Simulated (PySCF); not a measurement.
Protons, H atoms and electrons added to or taken from c1ccsc1. Isolated molecules, 0 K electronic values unless said otherwise. One relaxed conformer stands for each flexible species; it need not be the lowest. Strings in code marks are SMILES.

The vertical electron affinity (Delta-SCF) from two functionals at the same geometries (B3LYP-D3(BJ)/def2-TZVP), both in PySCF: PBE-D3(BJ)/def2-TZVP and TPSSh-D3(BJ)/def2-TZVP. Delta-SCF ions had no search for a lower state. 

| species | TPSSh-D3(BJ)/def2-TZVP (eV) |
|---|---|
| proton added at C1 (`C1S[CH+]CC=1` (not the most basic site)) | 6.28 |
| proton added at C3 (`C1=CSC[CH+]1`) | 6.37 |
| proton added at S4 (`c1cc[sH+]c1` (not the most basic site)) | 5.25 |

### Question
What does PBE-D3(BJ)/def2-TZVP give for each?

### Answer

- proton added at C1 (`C1S[CH+]CC=1` (not the most basic site)): 6.19
- proton added at C3 (`C1=CSC[CH+]1`): 6.31
- proton added at S4 (`c1cc[sH+]c1` (not the most basic site)): 5.33
Over these rows, drawn at random from the members with no instability flagged (it was tested for open shells, ions and some series alone), PBE minus TPSSh-D3(BJ): mean -0.02 eV, from -0.09 eV to +0.08 eV.
